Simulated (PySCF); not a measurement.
Fm⁷⁵⁺ (fermium, charge +75) across methods

[Ar] 3d7, high-spin 4F determinant. Calculation: PySCF 2.14, in an uncontracted even-tempered set (16 s from 25 bohr⁻², ratio 2.5; 10 p from 33 bohr⁻², ratio 2.5; 7 d from 33 bohr⁻², ratio 2.5; 4 f from 130 bohr⁻², ratio 2.7; 3 g from 190 bohr⁻², ratio 2.7); the non-relativistic Hamiltonian (point nucleus).

```
method   E (hartree)  mean ε 3p β (eV)  mean ε 3d α (eV)  mean ε 3d β (eV)  Σ⟨r²⟩ (bohr²)   ⟨S²⟩
  BP86     -25373.10          -10145.7           -9710.1           -9688.2         0.3401  3.750
r2SCAN     -25372.17          -10154.3           -9720.0           -9696.7         0.3401  3.750
   LDA     -25358.95          -10142.3           -9708.0           -9682.8         0.3403  3.750
  PBE0     -25371.30          -10169.1           -9736.3           -9711.5         0.3401  3.750
   UHF  -25371.09032          -10240.4           -9814.2           -9783.2         0.3401  3.750
   PBE     -25370.90          -10144.5           -9709.6           -9687.0         0.3402  3.750
 M06-L     -25371.82          -10153.5           -9722.1           -9696.3         0.3400  3.750
```

A non-relativistic calculation at this Z misses sizeable relativistic shifts. Spin-orbit coupling is strong in this species (close to jj coupling), so the high-spin LS determinant is a model state, not a physical level.
